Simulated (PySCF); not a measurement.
# Stationary points of HAcS

Method: PBE0/[Ac Stuttgart RSC 1997 with ECP60, S def2-TZVP, H def2-TZVP], scalar-relativistic core potentials, density fitting, no spin–orbit coupling, PySCF.

Relaxations began from a few typed shapes. The search is not exhaustive: other isomers or separated fragments can lie lower, and high-lying points may rest on an excited occupation.

| spin | group | bonds | angles | imaginary modes (cm⁻¹) | ΔE (kJ/mol) | ΔE with ZPE (kJ/mol) |
| --- | --- | --- | --- | --- | --- | --- |
| singlet | Cs | Ac–H 2.182 Å, Ac–S 2.476 Å | H–Ac–S 104.5° | none | 0.0 | 0.0 |
| singlet | C∞v | Ac–H 2.387 Å, Ac–S 2.510 Å | H–Ac–S 180.0° | 368i, 368i | 82.2 | – |

The lowest minimum found is the singlet Cs: Ac–H 2.182 Å, Ac–S 2.476 Å; H–Ac–S 104.5°.

Formally Ac is in oxidation state +3, with 0 electrons left for the f, d and s shells; the Mulliken f population is 0.24.

For the lowest minimum: spin–orbit coupling, left out here, can matter for elements this heavy.

Of two timed runs behind this (inputs of 3 atoms), the shorter took 44 s of wall time and the longer 89 s, on 4 threads (processor not recorded).
